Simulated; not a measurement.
Consider the formal exchange of groups at the Si–Al bond: `O=[CH][Al]([OH])[SiH3]` + `C/N=C(\C)N` → `C/N=C(\C)[SiH3]` + `[NH2][Al]([OH])[CH]=O`.

Isolated molecules relaxed with PBE0-D4/def2-TZVP; ΔE leaves out vibrations. CCSD(T)/CBS adds triple-zeta CCSD(T) − MP2 to the extrapolated MP2 energy (def2 sets, frozen cores). Double bonds are as drawn, so ΔE can hold a change between cis and trans. DFT in def2-TZVPP. B3LYP here is the variant with VWN-RPA as its local correlation; programs differ in this. Each species was taken in one conformer, which may not be the lowest.

| level | ΔE (kcal/mol) | difference from CCSD(T)/CBS |
| --- | --- | --- |
| PBE-D4 | -13.6 | 7.1 |
| PBE0-D4 | -14.4 | 6.3 |
| ωB97X-V | -17.4 | 3.3 |
| ωB97M-V | -19.8 | 0.9 |
| B2PLYP | -19.5 | 1.2 |
| PBE | -13.0 | 7.7 |
| r2SCAN | -17.0 | 3.7 |
| B3LYP | -17.9 | 2.8 |
| HF/def2-TZVPP | -19.8 | 0.9 |
| MP2/def2-TZVPP | -21.7 | -1.0 |
| SCS-MP2/def2-TZVPP | -22.0 | -1.3 |
| CCSD/def2-TZVPP | -20.2 | 0.5 |
| CCSD(T)/def2-TZVPP | -19.9 | 0.8 |
| MP2/def2-QZVPP | -22.3 | -1.6 |
| SCS-MP2/def2-QZVPP | -22.6 | -1.9 |
| CCSD/CBS(def2) | -20.9 | -0.2 |
| CCSD(T)/CBS | -20.7 | 0 |

Largest T1 diagnostic among the species: 0.016.

The D4 term adds −0.8 kcal/mol with B3LYP and −0.4 kcal/mol with PBE0; it sums over pairs of atoms, weighted by their polarisabilities, and B3LYP, whose exchange is more repulsive, gets the larger term. From PBE to PBE0 (25 % exact exchange), in def2-TZVPP and without D4, ΔE moves by −0.9 kcal/mol.

CCSD(T)/CBS has its own doubt, a few kJ/mol and more with outer-core shells, so smaller differences from it don't rank the levels.

Wall-clock times of runs on species here (9 to 14 atoms): PBE-D4/def2-TZVPP single point (4 runs), 2.5 to 3.7 s each; B97M-V/def2-TZVPP single point (2 runs), 8.5 to 9.5 s each; wB97X-V/def2-TZVPP single point (4 runs), 7.5 to 10 s each; MP2/def2-QZVPP single point (4 runs), 24 to 43 s each; PBE0-D4/def2-TZVP relaxation (4 runs), 23 to 73 s each; CCSD(T)/def2-TZVPP single point (4 runs), 1.8 to 4.8 min each. They ran on 2 to 4 threads of Arm Neoverse V1 or Intel Xeon Platinum 8259CL. The hosts were shared, and the program was a development build.
